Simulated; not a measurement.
All-electron atom: Fr4+ in [Xe] 4f14 5d9.75 6s2 6p3 6d0.25 (fractional occupations, a model configuration).

Calculated with a radial shooting solver on a logarithmic mesh with Libxc functionals: scalar-relativistic Kohn-Sham, BLYP, spin-polarised, spherical densities, point nucleus; open shells are filled with parallel spins first (spin-orbit coupling, left out, can overturn this in heavy ions).

Energy parts (eV):
total: -660026.95
kinetic: 760613.96
electron-nucleus: -1655038.39
Hartree: 246034.48
exchange-correlation: -11637.00

Orbitals (lengths in bohr, moments of r in powers of bohr; <r^-3> diverges for s and p1/2):
| orbital | occ. | eigenvalue (eV) | <1/r> | <r^-3> | <r> |
|---|---|---|---|---|---|
| 1s up | 1 | -101473.1 | 111.6 | - | 0.01479 |
| 1s down | 1 | -101473.0 | 111.6 | - | 0.01479 |
| 2s up | 1 | -18598.75 | 26.25 | - | 0.06218 |
| 2s down | 1 | -18598.66 | 26.25 | - | 0.06218 |
| 2p up | 3 | -15721.15 | 22.50 | 37630 | 0.05719 |
| 2p down | 3 | -15721.03 | 22.50 | 37630 | 0.05719 |
| 3s up | 1 | -4620.144 | 9.709 | - | 0.1604 |
| 3s down | 1 | -4620.062 | 9.709 | - | 0.1604 |
| 3p up | 3 | -3809.596 | 8.639 | 8930 | 0.1635 |
| 3p down | 3 | -3809.504 | 8.639 | 8930 | 0.1635 |
| 3d up | 5 | -3047.475 | 8.065 | 1039 | 0.1484 |
| 3d down | 5 | -3047.374 | 8.065 | 1039 | 0.1484 |
| 4s up | 1 | -1150.251 | 4.212 | - | 0.3501 |
| 4s down | 1 | -1150.101 | 4.212 | - | 0.3501 |
| 4p up | 3 | -885.0756 | 3.747 | 2273 | 0.3751 |
| 4p down | 3 | -884.9230 | 3.747 | 2273 | 0.3751 |
| 4d up | 5 | -598.4519 | 3.381 | 237.8 | 0.3914 |
| 4d down | 5 | -598.2808 | 3.381 | 237.8 | 0.3913 |
| 4f up | 7 | -287.2911 | 3.020 | 51.12 | 0.3971 |
| 4f down | 7 | -287.1028 | 3.020 | 51.14 | 0.3969 |
| 5s up | 1 | -264.6078 | 1.846 | - | 0.7485 |
| 5s down | 1 | -264.1081 | 1.846 | - | 0.7484 |
| 5p up | 3 | -186.0770 | 1.593 | 489.0 | 0.8454 |
| 5p down | 3 | -185.5509 | 1.594 | 489.4 | 0.8447 |
| 5d up | 5 | -99.6813 | 1.282 | 39.00 | 1.025 |
| 5d down | 4.75 | -98.9368 | 1.288 | 39.35 | 1.020 |
| 6s up | 1 | -67.9014 | 0.7773 | - | 1.674 |
| 6s down | 1 | -65.7138 | 0.7843 | - | 1.666 |
| 6p up | 3 | -49.0998 | 0.6432 | 82.93 | 1.991 |
| 6p down | 0 | -46.7355 | 0.6405 | 82.67 | 2.006 |
| 6d up | 0.25 | -29.2748 | 0.4776 | 5.610 | 2.664 |
| 6d down | 0 | -27.6225 | 0.4569 | 4.935 | 2.761 |

The highest occupied level is 6d up at -29.275 eV. The configuration is held as typed, so some empty levels lie below it. Spin moment in Bohr magnetons: 3.5. The density falls to 0.001 e/bohr^3 at r = 3.65 bohr.

The calculation behind this took 0.36 s on one thread (processor not recorded).
